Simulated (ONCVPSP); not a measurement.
I: ONCV pseudisation with revPBE, scalar-relativistic reference atom.

The input file (ONCVPSP 4.0.1):

```
# ATOM AND REFERENCE CONFIGURATION
# atsym  z   nc   nv     iexc    psfile
  I 53.00    6    5  -102130      upf
#
#   n    l    f
    1    0    2.00
    2    0    2.00
    2    1    6.00
    3    0    2.00
    3    1    6.00
    3    2   10.00
    4    0    2.00
    4    1    6.00
    4    2   10.00
    5    0    2.00
    5    1    3.50
#
# PSEUDOPOTENTIAL AND OPTIMIZATION
# lmax
    2
#
#   l,   rc,      ep,       ncon, nbas, qcut
    0    1.15    0.00    4    9    9.10
    1    1.15    0.00    4    8    9.50
    2    1.35    0.00    4    9   11.60
#
# LOCAL POTENTIAL
# lloc, lpopt,  rc(5),   dvloc0
    2    5    1.35    0.00
#
# VANDERBILT-KLEINMAN-BYLANDER PROJECTORs
# l, nproj, debl
    0    2    3.30
    1    2    1.50
    2    0    3.50
#
# MODEL CORE CHARGE
# icmod, fcfact, rcfact
    0    0.00    0.00
#
# LOG DERIVATIVE ANALYSIS
# epsh1, epsh2, depsh
   -9.00    5.00    0.04
#
# OUTPUT GRID
# rlmax, drl
    6.00    0.01
#
# TEST CONFIGURATIONS
# ncnf
    4
# nvcnf
#   n    l    f
    5
    4    0    2.00
    4    1    6.00
    4    2   10.00
    5    0    2.00
    5    1    5.00
#
    5
    4    0    2.00
    4    1    6.00
    4    2   10.00
    5    0    2.00
    5    1    4.00
#
    5
    4    0    2.00
    4    1    6.00
    4    2   10.00
    5    0    2.00
    5    1    3.00
#
    5
    4    0    2.00
    4    1    5.00
    4    2   10.00
    5    0    2.00
    5    1    5.00
#
```

Command:

```bash
oncvpsp.x < I.dat > I.out
```

Resulting log (shortened: citation, most of the input echo, consistency checks and plot data are left out):

```
ONCVPSP  (Optimized Norm-Conservinng Vanderbilt PSeudopotential)
scalar-relativistic version 4.0.1

test_data: rc < rc(lloc) for l = 0.  Not allowed.
test_data: rc < rc(lloc) for l = 1.  Not allowed.
ERROR: test_data found   2 ERROR; stopping
```

The run stopped because the input breaks a rule of the program: no channel may have a smaller radius than the local channel.

The run took about 0.01 s on one core of a shared server CPU.
